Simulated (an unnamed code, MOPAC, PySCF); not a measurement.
Species: KCl, net charge 0, singlet state. SMILES: [Cl-].[K+]
Coordinates optimised at B3LYP-D3(BJ)/def2-TZVP (unnamed code):
```xyz
2

K      0.0000     0.0000    -1.2757
Cl     0.0000     0.0000     1.4258
```
Charge 0, spin multiplicity 1.

Unscaled harmonic wavenumbers (cm⁻¹) in rising order, each level at the stationary point that it reaches from this structure (no distance between atoms moves by over 0.3 Å); the order of modes can differ between levels, and a negative number is imaginary. B3LYP-D3(BJ)/def2-TZVP (PySCF, at the structure above): 272.

PM3 (MOPAC): 246. Zero-point energy 0.4 against 0.4 kcal/mol.

PM7 (MOPAC): 341. Zero-point energy 0.5 against 0.4 kcal/mol.

HF/6-31G* with LANL2DZ past Ar (unnamed code): 255. Zero-point energy 0.4 against 0.4 kcal/mol.

B3LYP/6-31G* with LANL2DZ past Ar (unnamed code): 256. Zero-point energy 0.4 against 0.4 kcal/mol.
